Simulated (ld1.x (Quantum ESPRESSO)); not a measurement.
## Tc: TM pseudisation with revPBE, scalar-relativistic reference atom.

Tc, norm-conserving Troullier–Martins (Kleinman–Bylander form), made with ld1.x (Quantum ESPRESSO) 7.5 (revPBE, scalar-relativistic). Core [Kr], reference 4d5 5s2 5p0. Waves: 5p (bound, empty): rc 2.50 bohr; 4d (bound): rc 1.50 bohr; 5s (bound): rc 2.55 bohr. Local part: the s channel. Core correction: a·sin(br)/r model core inside 1.45 bohr.

All-electron outer shells of the reference configuration (revPBE, scalar-relativistic, ld1.x):

```csv
shell,level (eV),outermost node (bohr),outermost maximum (bohr)
4s,-73.35,0.50,0.95
4p,-45.31,0.51,1.03
4d,-6.62,0.50,1.27
5s,-4.98,1.28,2.76
5p,-1.36,1.45,3.67
```

Results:

```json
{
  "Cutoffs needed": "50 Ry and 60 Ry (the cutoffs (Ry, on a coarse ladder) from which the occupation-weighted sum of valence levels, in a spherical-Bessel basis at the reference potential, stays within 10 and 1 mRy of its value at 400 Ry)",
  "Ghost test": "no extra level below or beside the all-electron valence levels (p, d, s, f tested) (spherical-Bessel basis up to 400 Ry, 20 bohr box)",
  "Largest excitation error": "-251 meV (all-electron minus pseudo) for 4d4 5s0 5p0, out of 7 test configurations"
}
```

Generation and tests took about 2.7 s on one core of a shared server CPU.
